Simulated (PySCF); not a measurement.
Match the calculated data to a structure.

* Rotational structure: rotational constants A, B, C: 2.367, 0.866, 0.835 GHz [GFN2-xTB]
* 13C NMR: chemical shifts (computed TMS as zero) by class: 135.4 (1 C), 130.2 (1 C), 129.2 (1 C), 122.6 (1 C), 42.4 (1 C) ppm [GIAO PBE0/pcSseg-1]
* UV, first state: lowest singlet excitation: 7.56 eV (164 nm, f = 0.316) [TDDFT PBE0/def2-SVPD]
* 1H NMR: chemical shifts (computed TMS as zero) by class: 6.33 (1 H), 5.76 (1 H), 5.74 (1 H), 2.91 (2 H) ppm [GIAO PBE0/pcSseg-1]
* NMR, other nuclei: isotropic shieldings of nuclei other than C and H, by class: 272 (3 F), 310 (2 F) ppm [GIAO PBE0/pcSseg-1]
* Dipole: 2.40 D [PBE0/def2-SVPD]
* Polarisability: 65.0 au [PBE0/def2-SVPD]
* Triplet: lowest triplet excitation (Tamm–Dancoff): 4.46 eV [TDA PBE0/def2-SVPD]

Electronic properties: PySCF, gas phase, density fitting. Levels stand in brackets. One conformer (not necessarily the lowest) at the GFN2-xTB geometry, without solvent, vibrations or thermal averaging. NMR values are class means; diastereotopic atoms form classes of their own.

Task: Which candidate is it?
A. `C=CCC(F)(F)C(F)(F)F`
B. `COC(=O)/C=C/C(F)(F)F`
C. `C=COC(=O)CC(F)(F)F`
D. `FC(F)(F)C(F)(F)C1CC1`

Result: A. It is `C=CCC(F)(F)C(F)(F)F`. Numbering: `[CH2:1]=[CH:2][CH2:3][C:4]([F:5])([F:6])[C:7]([F:8])([F:9])[F:10]`. Its formula, C5H5F5, gives 1 degree of unsaturation: 0 rings and 1 π bond in the structure found. 5 carbons fall into 5 classes; from least to most shielded: alkene CH carbon [C2] (135.4 ppm), terminal =CH2 carbon [C1] (130.2 ppm), CF3 carbon [C7] (129.2 ppm), CF2 carbon [C4] (122.6 ppm), allylic carbon [C3] (42.4 ppm). Hydrogen classes from least to most shielded: 1 H on an alkene CH carbon, C2 (6.33 ppm), 1 H on a terminal =CH2 carbon, C1 (5.76 ppm), 1 H on a terminal =CH2 carbon, C1 (5.74 ppm), 2 H on an allylic carbon, C3 (2.91 ppm). The other shieldings belong to: 272 ppm, fluorine of a CF3 group [F8/F9/F10]; 310 ppm, fluorine of a CF2 group [F5/F6]. The optimised geometry has point group C1 and is an asymmetric top.

The others, at the same levels:
- `FC(F)(F)C(F)(F)C1CC1` fails: it has 4 carbon classes against 5; its computed 13C shifts are 129.5 (1 C), 122.8 (1 C), 14.9 (1 C), 4.1 (2 C) ppm, 1H shifts are 1.46 (1 H), 0.93 (2 H), 0.79 (2 H) ppm and lowest singlet excitation is 8.63 eV (144 nm, f = 0.007) (against 7.56 eV).
- `C=COC(=O)CC(F)(F)F` fails: its computed 13C shifts are 165.9 (1 C), 149.1 (1 C), 133.4 (1 C), 104.9 (1 C), 46.7 (1 C) ppm, 1H shifts are 7.84 (1 H), 5.33 (1 H), 5.06 (1 H), 3.11 (2 H) ppm and rotational constant A is 2.556 GHz (against 2.367 GHz).
- `COC(=O)/C=C/C(F)(F)F` fails: its computed 13C shifts are 171.6 (1 C), 142.4 (1 C), 136.6 (1 C), 131.8 (1 C), 54.7 (1 C) ppm, 1H shifts are 7.10 (1 H), 6.62 (1 H), 4.04 (3 H) ppm and rotational constant A is 3.625 GHz (against 2.367 GHz).

Each candidate is one conformer, not necessarily the lowest. Dipoles, sizes and rotational constants follow the conformer. The torsions of the flexible species, by atom-mapped SMILES:
- `[CH2:1]=[CH:2][CH2:3][C:4]([F:5])([F:6])[C:7]([F:8])([F:9])[F:10]`: C1–C2–C3–C4 119°, C2–C3–C4–F5 62°, C3–C4–C7–F8 60°
- `[F:1][C:2]([F:3])([F:4])[C:5]([F:6])([F:7])[CH:8]1[CH2:9][CH2:10]1`: F1–C2–C5–F6 -179°, C2–C5–C8–C9 85°
- `[CH2:1]=[CH:2][O:3][C:4](=[O:5])[CH2:6][C:7]([F:8])([F:9])[F:10]`: C1–C2–O3–C4 180°, C2–O3–C4–O5 -2°, O3–C4–C6–C7 -80°, C4–C6–C7–F8 -58°
- `[CH3:1][O:2][C:3](=[O:4])/[CH:5]=[CH:6]/[C:7]([F:8])([F:9])[F:10]`: C1–O2–C3–O4 0°, O2–C3–C5–C6 180°, C5–C6–C7–F8 -121°

Wall times with 15 atoms in the input: PBE0/pcSseg-1 NMR shielding (4 runs), 23 to 52 s each; TDDFT PBE0/def2-SVPD (2 runs), 46 s to 2.5 min each. They ran on one thread of Arm Neoverse V2 (where recorded). Each time covers all that its run computed. Some hosts were shared with other jobs.
